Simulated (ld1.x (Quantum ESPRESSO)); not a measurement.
**Building the TM potential for boron (B) (PBE, scalar-relativistic).**

boron, norm-conserving Troullier–Martins (Kleinman–Bylander form), made with ld1.x (Quantum ESPRESSO) 7.5 (PBE, scalar-relativistic). Core [He], reference 2s1 2p0 (charge +2). Waves: 2s (bound): rc 1.20 bohr; 2p (bound, empty): rc 3.35 bohr; 3d channel at -0.1 Ry: rc 3.65 bohr. Local part: all-electron potential smoothed inside 3.15 bohr (lloc = -2). Core correction: none.

All-electron outer shells of the reference configuration (PBE, scalar-relativistic, ld1.x):

| shell | level (eV) | outermost node (bohr) | outermost maximum (bohr) |
| --- | --- | --- | --- |
| 2s | -31.48 | 0.45 | 1.37 |
| 2p | -25.49 | – | 1.26 |

Problem. Estimate the cutoffs (Ry, on a coarse ladder) from which the occupation-weighted sum of valence levels, in a spherical-Bessel basis at the reference potential, stays within 10 and 1 mRy of its value at 400 Ry.

Solution. 21 Ry and 50 Ry.

Problem. What does a ghost test show?

Solution. No extra level below or beside the all-electron valence levels (s, p, d, f tested). The logarithmic derivative shows an extra or strongly shifted pseudo pole above the reference energy (d near 0.47 Ry).

Problem. Tests: 2s2 2p1; 2s2 2p0; 2s2 2p0.5; 2s1 2p1; 2s0 2p3; 2s2 2p1.3; 2s1 2p2. Which has the largest error in its energy relative to the reference configuration, and how large is it?

Solution. 2s0 2p3, with +971 meV (all-electron minus pseudo) on -21.92 eV.

Time and hardware: the run behind this took 0.97 s (wall time) on one thread (processor not recorded).
